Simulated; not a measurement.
`C[CH2][Sn][F]` + `[F][Mg][Br]` → `[F][Sn][F]` + `C[CH2][Mg][Br]`  (redistribution)

Gas-phase electronic energies from the program, PBE0-D4/def2-TZVP geometries. CCSD(T)/CBS is the MP2 limit (def2-TZVPP, def2-QZVPP) plus CCSD(T) − MP2 in def2-TZVPP, frozen cores. def2 core potentials past Kr. For Br, Mg, Sn outer-core shells are correlated without core-valence functions, which leaves a few kJ/mol of doubt a bond. Scalar relativity is left out up to krypton. One conformer a species, not always the lowest.

| species | MP2/def2-QZVPP energy (Eh) |
| --- | --- |
| `C[CH2][Sn][F]` | -392.72559 |
| `[F][Mg][Br]` | -2872.83124 |
| `[F][Sn][F]` | -413.49163 |
| `C[CH2][Mg][Br]` | -2852.04408 |

(1) Work out ΔE.

(2) What do rigid-rotor, harmonic-oscillator terms from PBE0-D4/def2-TZVP frequencies (298.15 K, 1 bar) make of the CCSD(T)/CBS value? (An estimate is asked.)

Largest T1 diagnostic among the species: 0.017.

Results:

(1) ΔE = (-413.49163) + (-2852.04408) − (-392.72559) − (-2872.83124) = 0.02112 Eh = +55.5 kJ/mol. CCSD(T)/CBS gives +50.1 kJ/mol.

(2) Computed: ΔZPE = -1.4 kJ/mol, ΔH = +48.0 kJ/mol, ΔS = 6 J/(mol·K), ΔG = +46.2 kJ/mol. Modes under 50 cm⁻¹ make the entropy rough.

From r2SCAN to r2SCAN0 (25 % exact exchange), in def2-TZVPP and without D4, ΔE moves by +5.7 kJ/mol. At CCSD(T), def2-SVP lies +20.7 kJ/mol from the extrapolated value and def2-TZVPP +3.4 kJ/mol.

Wall times of runs on species here (3 to 9 atoms): PBE0-D4/def2-TZVPP single point (4 runs), 0.65 to 2.2 s each; PBE0-D4/def2-TZVP vibrational analysis (4 runs), 8 s to 1.7 min each. They ran on 2 to 4 threads of Arm Neoverse V1 or Intel Xeon Platinum 8175M (where recorded). Some hosts were shared with other jobs. The program was a development build.
